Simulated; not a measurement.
CH8BNSi: a line through the functionals

CH8BNSi: 12 atoms, total charge 0, spin state singlet. As SMILES, `BN(C)[SiH3]`. The coordinates come from a PBE0-D4/def2-TZVP relaxation.

The electronic atomisation energy y, in eV, basis 6-31G(d); a is the functional's share of exact exchange. Programs: an electronic-structure code.

| functional | program | a | y (eV) |
| --- | --- | --- | --- |
| PBE | unnamed code | 0 | 43.83 |
| r2SCAN | unnamed code | 0 | 43.45 |
| B3LYP | unnamed code | 0.2 | 43.50 |
| r2SCAN0 | unnamed code | 0.25 | 43.06 |
| PBE0 | unnamed code | 0.25 | ? |
| BHLYP | unnamed code | 0.5 | 42.71 |

Question: Fit y = c + s·a to the known rows and predict PBE0.

Answer: 
1. Means of the 5 rows: a = 0.1900, y = 43.310.
2. Σ(Δa)² = 0.172, Σ(Δa·Δy) = -0.3245, so the slope is -0.3245/0.172 = -1.8866.
3. Intercept: 43.310 − (-1.8866) × 0.1900 = 43.668. The largest residual of the fit is 0.22.
4. PBE0: 43.668 + (-1.8866) × 0.25 = 43.20 eV.

The run gave 43.36 eV, so the prediction is off by -0.16 eV, within the largest residual. The rows mix families of semi-local functionals, which the line can't see.

Timing: 36 timed runs behind this took 0.1 to 16 s of wall time each (median 0.59 s), on one thread of Arm Neoverse V1. Launch command of the longest: `dft run molecule.yaml --threads 1 --pin off --max-ram 3480MiB --events-out events.jsonl --progress --plain --runs-dir runs`. The hosts were shared with other jobs. The program was a development build.
